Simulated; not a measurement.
A set of 12 reactions (redistribution), with CCSD(T)/CBS values in kJ/mol:

```csv
reaction,ΔE
`C[CH2][In]([OH])[SH]` + `[F][Sn][Br]` → `[OH][In]([SH])[Br]` + `C[CH2][Sn][F]`,36.5
`C=C[SiH](O)O` + `C[SiH](N)N` → `C=C[Si](N)(O)O` + `C[SiH2]N`,-2.9
`C#[C][SnH2][C]#C` + `B[SiH](F)F` → `[BH2][SnH2][C]#C` + `C#C[SiH](F)F`,-47.1
`O[CH](F)[GeH2][F]` + `[NH2][AlH][SiH3]` → `[NH2][AlH][GeH2][F]` + `OC(F)[SiH3]`,-24.0
`[OH][Al]([SiH3])[SnH3]` + `OC1C[SiH2]1` → `[OH][Al]([OH])[SiH3]` + `[SnH3][CH]1C[SiH2]1`,-192.3
`NB(Cl)[O][GeH3]` + `CO[SiH3]` → `NB(Cl)O[SiH3]` + `C[O][GeH3]`,1.6
`OCCBF` + `[SiH3][N]([SiH3])[InH2]` → `FBN([SiH3])[SiH3]` + `OC[CH2][InH2]`,-69.1
`[OH][Nb]([OH])([F])([F])[F]` + `[CH3][Y]([OH])[F]` → `[OH][Nb]([OH])([OH])([F])[F]` + `[CH3][Y]([F])[F]`,-24.2
`[CH3][Ti]([OH])([OH])[Cl]` + `[NH2][W]([NH2])(=[O])=[S]` → `[NH2][Ti]([OH])([OH])[Cl]` + `[CH3][W]([NH2])(=[O])=[S]`,-21.2
`OBCl` + `CO[SiH2][SiH2]Cl` → `COB(O)Cl` + `[SiH3][SiH2]Cl`,-42.7
`C[Si](O)(F)[SiH3]` + `[F][AlH][Br]` → `C[SiH](O)[SiH3]` + `[F][Al]([F])[Br]`,-16.9
`[CH3][Al]([CH3])[Cl]` + `BO[SiH2]SC` → `C[S][Al]([CH3])[Cl]` + `BO[SiH2]C`,-51.5
```

Calculated with an electronic-structure code (gas phase, PBE0-D4/def2-TZVP geometries, no zero-point term in ΔE). CCSD(T)/CBS adds triple-zeta CCSD(T) − MP2 to the extrapolated MP2 energy (def2 sets, frozen cores). This one scheme is used for every species. DFT in def2-TZVPP. B3LYP here is the variant with VWN-RPA as its local correlation; programs differ in this. Elements past krypton have def2 core potentials. For Br, Ge, In, Nb, Sn, Ti, W, Y outer-core shells are correlated without core-valence functions, which leaves a few kJ/mol of doubt a bond. Scalar relativity is left out up to krypton. Each species was taken in one conformer, which may not be the lowest. Close contacts that the SMILES don't draw, and that count in the energies: In···O 2.48 Å in `OC[CH2][InH2]`.

Problem. Give the mean, mean absolute and largest difference (level minus CCSD(T)/CBS, kJ/mol) for: PBE-D4, B3LYP-D4, ωB97X-V, ωB97M-V, r2SCAN, PBE0, B3LYP, HF/def2-TZVPP, CCSD/def2-TZVPP, HF/def2-QZVPP, MP2/def2-QZVPP, SCS-MP2/def2-QZVPP, MP2/CBS(def2), CCSD/CBS(def2). (Estimate.)

Solution. The calculation gave: 
| level | mean | mean absolute | largest |
| --- | --- | --- | --- |
| PBE-D4 | 3.1 | 5.2 | 32.2 |
| B3LYP-D4 | 1.5 | 2.9 | 14.2 |
| ωB97X-V | 2.1 | 3.3 | 12.7 |
| ωB97M-V | 0.6 | 3.6 | 8.7 |
| r2SCAN | 0.5 | 3.3 | 14.2 |
| PBE0 | 2.5 | 4.2 | 28.2 |
| B3LYP | 2.2 | 3.5 | 19.5 |
| HF/def2-TZVPP | 1.1 | 5.4 | -15.8 |
| CCSD/def2-TZVPP | 0.0 | 2.3 | -7.6 |
| HF/def2-QZVPP | 0.9 | 5.0 | -14.7 |
| MP2/def2-QZVPP | -1.6 | 2.9 | -17.8 |
| SCS-MP2/def2-QZVPP | -0.5 | 2.3 | -12.3 |
| MP2/CBS(def2) | -1.4 | 3.2 | -17.6 |
| CCSD/CBS(def2) | 0.3 | 0.8 | 4.0 |

The largest T1 diagnostic in the set is 0.024, for `[NH2][Ti]([OH])([OH])[Cl]` (customary mark 0.02).

CCSD(T)/CBS is a level of theory with its own doubt, and the functionals carry their triple-zeta basis error, so these figures describe this set and don't rank the functionals.

Wall times of runs on species here (3 to 13 atoms): PBE-D4/def2-TZVPP single point (48 runs), 0.55 to 5.5 s each on 2 to 4 threads, plus one NVIDIA H100 GPU for 3 of the runs; B3LYP-D4/def2-TZVPP single point (48 runs), 0.85 to 9.5 s each on 2 to 4 threads, plus one NVIDIA H100 GPU for 3 of the runs; B97M-V/def2-TZVPP single point (39 runs), 1.6 to 15 s each on 2 to 4 threads, plus one NVIDIA H100 GPU for one of the runs; MP2/def2-QZVPP single point (44 runs), 2.8 to 47 s each on 2 to 4 threads, plus one NVIDIA H100 GPU for 3 of the runs; CCSD(T)/def2-QZVPP single point (4 runs), 14 s to 4.8 min each on 2 to 3 threads, plus one NVIDIA H100 GPU for 3 of the runs; CCSD(T)/def2-TZVPP single point (48 runs), 3 s to 6.5 min each on 2 to 4 threads, plus one NVIDIA H100 GPU for 6 of the runs. They ran on various AMD EPYC, Arm Neoverse and Intel Xeon processors (where recorded). Some hosts and some GPUs were shared with other jobs. The program was a development build.
